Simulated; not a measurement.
Consider the silylene formation by 1,1-elimination: `C=C[SiH2][SiH](O)O` → `C=C[SiH](O)O` + `[SiH2]`.

Calculated with an electronic-structure code (gas phase, PBE0-D4/def2-TZVP geometries, no zero-point term in ΔE). CBS: MP2 limit from def2 TZ/QZ plus the TZ coupled-cluster correction, frozen cores. This one scheme is used for every species. DFT in def2-TZVPP. B3LYP here is the variant with VWN-RPA as its local correlation; programs differ in this. Each species was taken in one conformer, which may not be the lowest.

Question: Is it downhill or uphill in electronic energy at CCSD(T)/CBS, and by how much? (An estimate is asked.)

Answer: The calculation gave: Uphill: ΔE = +213.2 kJ/mol.

Question: What do these levels give: B3LYP-D4, ωB97X-V, B2PLYP, PBE, MP2/def2-TZVPP, MP2/def2-QZVPP? (Best estimate.)

Answer: The calculation gave: B3LYP-D4 212.6, ωB97X-V 225.6, B2PLYP 206.4, PBE 222.2, MP2/def2-TZVPP 220.9, MP2/def2-QZVPP 225.1 kJ/mol.

Largest T1 diagnostic among the species: 0.014.

In def2-TZVPP, CCSD(T) changes the Hartree–Fock value by +23.3 kJ/mol (the triples alone add +6.2 kJ/mol) and MP2 changes it by +38.2 kJ/mol. The D4 term adds +15.1 kJ/mol with B3LYP and +8.5 kJ/mol with PBE0; it sums over pairs of atoms, weighted by their polarisabilities, and B3LYP, whose exchange is more repulsive, gets the larger term. From PBE to PBE0 (25 % exact exchange), in def2-TZVPP and without D4, ΔE moves by +3.6 kJ/mol.

Wall-clock times of runs on species here (3 to 11 atoms): CCSD(T)/def2-QZVPP single point, 2.1 s on 2 threads; PBE0-D4/def2-TZVP vibrational analysis (2 runs), 0.9 s to 2.1 min each on 2 to 4 threads. The processor was Arm Neoverse V2 (where recorded). Some hosts were shared with other jobs. The program was a development build.
